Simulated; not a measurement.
Ac39+, 50 electrons, occupied as [Kr] 4d10 4f4.

All-electron calculation, non-relativistic Kohn-Sham, LDA (Slater exchange, Perdew-Wang correlation), spin-unpolarised, spherical densities, point nucleus; relativity is left out, which matters for an element this heavy. Program: a radial shooting solver on a logarithmic mesh with Libxc functionals.

Energy parts (hartree):
part                       energy
total                 -22840.4243
kinetic                22835.7025
electron-nucleus      -51238.6787
Hartree                 5901.3166
exchange-correlation    -338.7646

Orbitals (lengths in bohr, moments of r in powers of bohr; <r^-3> diverges for s and p1/2; r(90%) holds 90 % of the orbital's charge):
| orbital | occ. | eigenvalue (hartree) | r(90%) | <r^-3> |
|---|---|---|---|---|
| 1s | 2 | -3499.785 | 0.0302 | - |
| 2s | 2 | -649.2931 | 0.109 | - |
| 2p | 6 | -629.4277 | 0.0969 | 25350 |
| 3s | 2 | -202.9806 | 0.257 | - |
| 3p | 6 | -193.4573 | 0.249 | 5767 |
| 3d | 10 | -175.6855 | 0.224 | 1042 |
| 4s | 2 | -86.03481 | 0.509 | - |
| 4p | 6 | -81.67620 | 0.510 | 1703 |
| 4d | 10 | -73.69734 | 0.507 | 291.9 |
| 4f | 4 | -63.26842 | 0.480 | 78.89 |

The highest occupied level is 4f at -1721.6 eV. The electron density at the nucleus is 5.073e+05 e/bohr^3.

The run behind this needed 0.12 s on one thread (processor not recorded).
